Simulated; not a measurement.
The numbers below are computed, except where a source is named.
The actinium ion Ac62+, configuration [Ar] 3d9. Level of theory: Dirac Kohn-Sham, BLYP, spin-unpolarised, spherical densities, point nucleus; open shells are shared between the two j in proportion to 2j + 1 (a radial shooting solver on a logarithmic mesh with Libxc functionals).

Unscreened Slater integrals over Kohn-Sham orbitals (cm^-1). Large and small components are both included.

| integral | value |
|---|---|
| F0(3d5/2,3d5/2) | 1415300 |
| F2(3d5/2,3d5/2) | 730080 |
| F4(3d5/2,3d5/2) | 471890 |
| F0(3d5/2,3d3/2) | 1439400 |
| F2(3d5/2,3d3/2) | 737200 |
| G2(3d5/2,3d3/2) | 716230 |
| G4(3d5/2,3d3/2) | 462610 |
| F0(3d5/2,3p3/2) | 1311900 |
| F2(3d5/2,3p3/2) | 625740 |
| G1(3d5/2,3p3/2) | 655780 |
| G3(3d5/2,3p3/2) | 440930 |
| F0(3d5/2,3p1/2) | 1392700 |
| G3(3d5/2,3p1/2) | 499930 |
| F0(3d3/2,3d3/2) | 1465500 |
| F2(3d3/2,3d3/2) | 746490 |
| F0(3d3/2,3p3/2) | 1330900 |
| F2(3d3/2,3p3/2) | 622500 |
| G1(3d3/2,3p3/2) | 637180 |
| G3(3d3/2,3p3/2) | 428210 |
| F0(3d3/2,3p1/2) | 1416000 |
| G1(3d3/2,3p1/2) | 774760 |
| F0(3p3/2,3p3/2) | 1252800 |
| F2(3p3/2,3p3/2) | 621110 |
| F0(3p3/2,3p1/2) | 1317700 |
| G2(3p3/2,3p1/2) | 616030 |
| F0(3p1/2,3p1/2) | 1399200 |

Time and hardware: the calculation behind this took 0.07 s of wall time on one thread (processor not recorded).
